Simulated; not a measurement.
Relaxation path of LiO4 (start arrangement: trapezoid, atoms in the order O-O-Li-O-O). Calculation: B3LYP (VWN5)-D3(BJ)/def2-TZVP, unrestricted as run.

```xyz
5

O     -1.7031    -0.5927     0.0000
O     -0.8516     0.8890     0.0000
Li     0.0000    -0.5927     0.0000
O      0.8516     0.8890     0.0000
O      1.7031    -0.5927     0.0000
```
Charge 0, spin multiplicity 2.

Energy above the end point at the optimiser's evaluations (trial steps that it rejected included):

```json
[
 {"evaluation": "1", "kcal/mol": "124.73"},
 {"evaluation": "4", "kcal/mol": "15.95"},
 {"evaluation": "6", "kcal/mol": "6.06"},
 {"evaluation": "9", "kcal/mol": "1.00"},
 {"evaluation": "11", "kcal/mol": "0.57"},
 {"evaluation": "14", "kcal/mol": "0.07"},
 {"evaluation": "16", "kcal/mol": "0.03"},
 {"evaluation": "19", "kcal/mol": "0.01"},
 {"evaluation": "21", "kcal/mol": "0.01"},
 {"evaluation": "24", "kcal/mol": "0.00"},
 {"evaluation": "26", "kcal/mol": "0.00"},
 {"evaluation": "29", "kcal/mol": "0.00"}
]
```

Distances along the way (Å):

```
evaluation  O1–O2  O4–O5
----------  -----  -----
1            1.71   1.71
6            1.29   1.29
12           1.25   1.30
17           1.24   1.27
23           1.25   1.29
29           1.25   1.29
```

Outcome: the atoms rearrange to a network that is planar, 6 bonds (1 Li with 4 neighbours, 4 O with 2 neighbours); minimum (C2v). <S²> is 1.77 against 0.75 for a pure state, so the energy is that of a mixture of spin states. The multiplicity was held at 2; other spin states were not compared, and one may lie lower.
